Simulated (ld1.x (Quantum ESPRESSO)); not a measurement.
Logarithmic derivatives: gadolinium, PAW

| Quantity | Value |
| --- | --- |
| Element | Gd (Z = 64) |
| Generator | ld1.x (Quantum ESPRESSO) 7.5 |
| Type | PAW |
| Functional | PBE |
| Relativity | scalar-relativistic |
| Frozen core | [Kr] 4d10 4f7 |
| Valence charge | 11 |
| Reference configuration | 5s2 5p6 5d1.5 6s1.5 6p0 |
| Partial waves | 5s (bound): rcut 1.95, rcutus 2.30 bohr; 6s (bound): rcut 1.95, rcutus 2.30 bohr; 5p (bound): rcut 2.35, rcutus 3.15 bohr; 6p (bound, empty): rcut 2.35, rcutus 3.15 bohr; 5d (bound): rcut 3.05, rcutus 3.45 bohr; 5d channel at 1.9 Ry: rcut 3.05, rcutus 3.45 bohr |
| Local potential | all-electron potential smoothed inside 1.70 bohr (lloc = -2) |
| Core correction | Bessel-smoothed model core inside 1.45 bohr |
| Augmentation charge | GAUSS, radius 2.05 bohr |

The phase is arctan(r·u′/u) with u = r·R(r), unwrapped; energies in Ry, scanned from -6 to 5 Ry. A pole is an energy at which the radial function vanishes at the test radius. The pseudo phase is shifted by a multiple of π to meet the all-electron one at the reference energy, and phase errors are pseudo minus all-electron; the curves can meet again beyond the range given. Levels narrower than the energy grid can be missing from the lists of poles.

Q: For each channel, where are the poles, and over which energies does the pseudopotential scatter like the atom?

A:

| channel | radius (bohr) | reference energy (Ry) | poles, all-electron | poles, pseudo | unbroken range about the reference energy with phases within 0.05 rad | phase error 1 Ry above the reference energy (rad) |
| --- | --- | --- | --- | --- | --- | --- |
| s | 3.75 | -0.29 | -3.58, 0.72 | -3.58, 0.72, 4.15 | below 2.1 | -0.001 |
| p | 3.75 | -0.09 | -1.93, 1.55 | -1.94, 1.38 | -1.8 to 2.1 | -0.028 |
| d | 3.75 | -0.15 | 0.12, 3.12 | 0.12, 3.07 | below 4.2 | -0.005 |

The ghost test of this file was not conclusive. Its overlap operator is not positive definite in a basis up to 400 Ry (lowest eigenvalue p -0.40), so the file is unfit for use: the generalised eigenproblem breaks down once the basis is large enough, and its test numbers describe a broken file.

Phases in the d channel:

| E (Ry) | all-electron | pseudo |
| --- | --- | --- |
| -6.00 | 1.461 | 1.461 |
| -5.48 | 1.456 | 1.456 |
| -4.96 | 1.450 | 1.450 |
| -4.44 | 1.443 | 1.443 |
| -3.92 | 1.435 | 1.435 |
| -3.40 | 1.424 | 1.424 |
| -2.88 | 1.411 | 1.411 |
| -2.36 | 1.393 | 1.393 |
| -1.84 | 1.368 | 1.367 |
| -1.32 | 1.326 | 1.325 |
| -0.80 | 1.230 | 1.228 |
| -0.28 | 0.356 | 0.354 |
| 0.24 | -1.653 | -1.655 |
| 0.76 | -1.909 | -1.914 |
| 1.28 | -2.768 | -2.783 |
| 1.80 | -4.319 | -4.319 |
| 2.32 | -4.580 | -4.581 |
| 2.84 | -4.677 | -4.681 |
| 3.36 | -4.739 | -4.748 |
| 3.88 | -4.798 | -4.822 |
| 4.40 | -4.880 | -4.970 |
| 4.92 | -5.093 | -6.114 |

Time and hardware: the run behind this took 1.7 s on one thread (processor not recorded).
